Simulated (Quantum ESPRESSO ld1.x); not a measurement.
Input file for ld1.x (Quantum ESPRESSO 7.5):

```
 &input
    zed=70.0,
    iswitch=1,
    rel=1,
    lsd=1,
    dft='PW',
    config='[Xe] 4f12 6s1 6p3',
    verbosity='high',
    prefix='ld1',
    max_out_wfc=37,
    file_charge='ld1.rho',
 /
```

Command: `OMP_NUM_THREADS=1 ld1.x < ld1.in > ld1.out`

Standard output:

```
     Program LD1 v.7.5 starts

     --------------------------- All-electron run ----------------------------

     scalar relativistic calculation

     atomic number is 70.00
     dft =PW   lsd =1 sic =0 latt =0  beta=0.20 tr2=1.0E-14
     Exchange-correlation= PW
                           (   1   4   0   0   0   0   0)
     mesh =2107 r(mesh) =  99.43506 a.u. xmin = -8.00 dx = 0.00800
     1 Ry =  13.60569312 eV, c = 137.03599908

     n l     nl                  e(Ry)          e(Ha)          e(eV)
     1 0     1S 1( 1.00)   -4499.175368519   -2249.587684260 -61214.3993706
     2 0     2S 1( 1.00)    -763.818507118    -381.909253559 -10392.2802095
     2 1     2P 1( 3.00)    -673.623121875    -336.811560937  -9165.1094768
     3 0     3S 1( 1.00)    -173.621664610     -86.810832305  -2362.2430882
     3 1     3P 1( 3.00)    -146.438704875     -73.219352438  -1992.4000799
     4 0     4S 1( 1.00)     -35.613431657     -17.806715829   -484.5454222
     4 1     4P 1( 3.00)     -26.663711106     -13.331855553   -362.7782708
     3 2     3D 1( 5.00)    -113.273027305     -56.636513652  -1541.1580486
     5 0     5S 1( 1.00)      -5.308082934      -2.654041467    -72.2201475
     5 1     5P 1( 3.00)      -3.124892663      -1.562446331    -42.5163306
     4 2     4D 1( 5.00)     -14.881763734      -7.440881867   -202.4767105
     4 3     4F 1( 7.00)      -1.911303822      -0.955651911    -26.0046133
     6 0     6S 1( 1.00)      -0.670173211      -0.335086605     -9.1181710
     6 1     6P 1( 3.00)      -0.302289376      -0.151144688     -4.1128565
     1 0     1S 2( 1.00)   -4499.172194530   -2249.586097265 -61214.3561863
     2 0     2S 2( 1.00)    -763.813007611    -381.906503805 -10392.2053849
     2 1     2P 2( 3.00)    -673.618131884    -336.809065942  -9165.0415845
     3 0     3S 2( 1.00)    -173.545007368     -86.772503684  -2361.2001133
     3 1     3P 2( 3.00)    -146.362123209     -73.181061604  -1991.3581332
     4 0     4S 2( 1.00)     -35.467008840     -17.733504420   -482.5532383
     4 1     4P 2( 3.00)     -26.520219460     -13.260109730   -360.8259675
     3 2     3D 2( 5.00)    -113.212903565     -56.606451783  -1540.3400235
     5 0     5S 2( 1.00)      -5.231907031      -2.615953515    -71.1837215
     5 1     5P 2( 3.00)      -3.057640636      -1.528820318    -41.6013202
     4 2     4D 2( 5.00)     -14.741657224      -7.370828612   -200.5704643
     4 3     4F 2( 5.00)      -1.780633860      -0.890316930    -24.2267579
     6 0     6S 2( 0.00)      -0.511820538      -0.255910269     -6.9636732
     6 1     6P 2( 0.00)      -0.157408757      -0.078704379     -2.1416552

     final scf error:  7.3E-15 reached in  33 iterations

     Etot =  -28100.558633 Ry,  -14050.279317 Ha, -382327.577350 eV
     Total magnetization:    6.00 Bohr mag.

     Ekin =   30620.813201 Ry,   15310.406601 Ha,  416617.387593 eV
     Encl =  -69083.649037 Ry,  -34541.824519 Ha, -939930.928620 eV
     Eh   =   10928.427744 Ry,    5464.213872 Ha,  148688.834202 eV
     Exc  =    -566.150541 Ry,    -283.075271 Ha,   -7702.870525 eV

     normalization and overlap integrals

     s(1S/1S) =  1.000000  <r> =   0.0197  <r2> =    0.0005  r(max) =   0.0124
     s(1S/2S) = -0.028121
     s(1S/3S) = -0.012269
     s(1S/4S) = -0.005968
     s(1S/5S) = -0.002473
     s(1S/6S) = -0.000874
     s(2S/2S) =  1.000000  <r> =   0.0834  <r2> =    0.0082  r(max) =   0.0708
     s(2S/3S) = -0.007780
     s(2S/4S) = -0.003615
     s(2S/5S) = -0.001484
     s(2S/6S) = -0.000524
     s(2P/2P) =  1.000000  <r> =   0.0742  <r2> =    0.0067  r(max) =   0.0575
     s(2P/3P) = -0.006205
     s(2P/4P) = -0.002723
     s(2P/5P) = -0.001005
     s(2P/6P) = -0.000316
     s(3S/3S) =  1.000000  <r> =   0.2170  <r2> =    0.0538  r(max) =   0.2002
     s(3S/4S) = -0.002587
     s(3S/5S) = -0.001029
     s(3S/6S) = -0.000362
     s(3P/3P) =  1.000000  <r> =   0.2164  <r2> =    0.0543  r(max) =   0.1970
     s(3P/4P) = -0.002193
     s(3P/5P) = -0.000785
     s(3P/6P) = -0.000246
     s(4S/4S) =  1.000000  <r> =   0.4872  <r2> =    0.2681  r(max) =   0.4563
     s(4S/5S) = -0.000707
     s(4S/6S) = -0.000245
     s(4P/4P) =  1.000000  <r> =   0.5170  <r2> =    0.3042  r(max) =   0.4750
     s(4P/5P) = -0.000546
     s(4P/6P) = -0.000169
     s(3D/3D) =  1.000000  <r> =   0.1962  <r2> =    0.0452  r(max) =   0.1600
     s(3D/4D) = -0.001584
     s(5S/5S) =  1.000000  <r> =   1.1657  <r2> =    1.5270  r(max) =   1.0487
     s(5S/6S) = -0.000131
     s(5P/5P) =  1.000000  <r> =   1.3597  <r2> =    2.0958  r(max) =   1.1918
     s(5P/6P) = -0.000084
     s(4D/4D) =  1.000000  <r> =   0.5566  <r2> =    0.3595  r(max) =   0.4904
     s(4F/4F) =  1.000000  <r> =   0.6987  <r2> =    0.6251  r(max) =   0.4750
     s(6S/6S) =  1.000000  <r> =   3.1025  <r2> =   10.8273  r(max) =   2.7388
     s(6P/6P) =  1.000000  <r> =   4.0194  <r2> =   18.3045  r(max) =   3.4539
     s(1S/1S) =  1.000000  <r> =   0.0197  <r2> =    0.0005  r(max) =   0.0124
     s(1S/2S) = -0.028121
     s(1S/3S) = -0.012272
     s(1S/4S) = -0.005966
     s(1S/5S) = -0.002462
     s(1S/6S) = -0.000894
     s(2S/2S) =  1.000000  <r> =   0.0834  <r2> =    0.0082  r(max) =   0.0708
     s(2S/3S) = -0.007782
     s(2S/4S) = -0.003613
     s(2S/5S) = -0.001478
     s(2S/6S) = -0.000536
     s(2P/2P) =  1.000000  <r> =   0.0742  <r2> =    0.0067  r(max) =   0.0575
     s(2P/3P) = -0.006206
     s(2P/4P) = -0.002721
     s(2P/5P) = -0.001002
     s(2P/6P) = -0.000285
     s(3S/3S) =  1.000000  <r> =   0.2169  <r2> =    0.0538  r(max) =   0.2002
     s(3S/4S) = -0.002587
     s(3S/5S) = -0.001025
     s(3S/6S) = -0.000370
     s(3P/3P) =  1.000000  <r> =   0.2164  <r2> =    0.0543  r(max) =   0.1970
     s(3P/4P) = -0.002193
     s(3P/5P) = -0.000784
     s(3P/6P) = -0.000222
     s(4S/4S) =  1.000000  <r> =   0.4873  <r2> =    0.2682  r(max) =   0.4563
     s(4S/5S) = -0.000704
     s(4S/6S) = -0.000251
     s(4P/4P) =  1.000000  <r> =   0.5171  <r2> =    0.3044  r(max) =   0.4750
     s(4P/5P) = -0.000544
     s(4P/6P) = -0.000152
     s(3D/3D) =  1.000000  <r> =   0.1962  <r2> =    0.0451  r(max) =   0.1600
     s(3D/4D) = -0.001583
     s(5S/5S) =  1.000000  <r> =   1.1681  <r2> =    1.5326  r(max) =   1.0487
     s(5S/6S) = -0.000133
     s(5P/5P) =  1.000000  <r> =   1.3586  <r2> =    2.0885  r(max) =   1.1918
     s(5P/6P) = -0.000075
     s(4D/4D) =  1.000000  <r> =   0.5569  <r2> =    0.3600  r(max) =   0.4904
     s(4F/4F) =  1.000000  <r> =   0.7033  <r2> =    0.6343  r(max) =   0.4750
     s(6S/6S) =  1.000000  <r> =   3.1156  <r2> =   11.0312  r(max) =   2.6738
     s(6P/6P) =  1.000000  <r> =   4.4740  <r2> =   23.3009  r(max) =   3.5662

     ------------------------ End of All-electron run ------------------------
```

Run on one thread of a shared host, so times are rough (Intel(R) Xeon(R) Processor @ 2.60GHz): 0.94 s of CPU time, 0.97 s wall, 33 iterations on 2107 mesh points.
